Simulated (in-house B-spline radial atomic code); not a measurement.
## RPA and G0W0 on HSE06: the copernicium ion Cn⁷⁺

Configuration [Rn] 5f14 6d5, highest spin, mean-field start HSE06. Computed with an all-electron radial atomic-structure program (B-spline basis): all electrons, scalar-relativistic (spin-free one-electron X2C), finite nucleus, each spin shell either full or empty, empty states to l = 9 with an (l + 1/2)⁻⁴ tail; G0W0 by contour deformation at full frequency.

The configuration is carried over from the isoelectronic series.

Without the two-electron picture change, the correlation of inner shells comes somewhat too large for so heavy an element.

Command:
```bash
python run_gw.py task.json out
```
Settings (radii: box in bohr, nucleus in fm):
```
Z                        112
electrons                105
configuration            [Rn] 5f14 6d5
hamiltonian              x2c
method                   hse06
lmax                     9
rms_radius               6.07159
spin_polarised           True
box_radius               8.41
intervals                65
```

Run time, properties included: 22 s on 1 thread of Arm Neoverse N1, with other jobs on the host.

Energies (hartree):

```tsv
term	value
mean-field total	-47012.50614
Hartree-Fock functional on these orbitals	-46998.38985
direct second order	-11.491
second-order exchange	2.7811
SOSEX correction	2.6588
```

Problem. What is the RPA correlation energy, and what remains with SOSEX?

Solution. RPA gives -10.286 hartree (-2.67 eV per electron); RPA + SOSEX gives -7.6277, and the second-order doubles -8.7103 hartree (no singles). SOSEX takes back 26 % of the RPA value.

Quasi-particle levels (eV):

```json
{"level": "6d up", "occupied": "yes", "mean field": "-98.03", "Σx - vxc": "-5.84", "Σc": "?", "QP weight": "?", "G0W0": "?"}
{"level": "6p down", "occupied": "yes", "mean field": "-156.04", "Σx - vxc": "-7.40", "Σc": "-0.52", "QP weight": "0.939", "G0W0": "-163.95"}
{"level": "5f down", "occupied": "yes", "mean field": "-171.27", "Σx - vxc": "-11.81", "Σc": "2.52", "QP weight": "0.944", "G0W0": "-180.57"}
{"level": "6d down", "occupied": "no", "mean field": "-90.27", "Σx - vxc": "7.97", "Σc": "-3.27", "QP weight": "0.956", "G0W0": "-85.58"}
```

G0W0 = mean field + (Σx - vxc) + Σc, with Σc (partial-wave tail included) taken at the quasi-particle energy. Only the outer levels were computed. Levels of low weight are left out.

Problem. Where does G0W0 put 6d up?

Solution. At -104.51 eV, with Σc = -0.65 eV and a quasi-particle weight of 0.951.
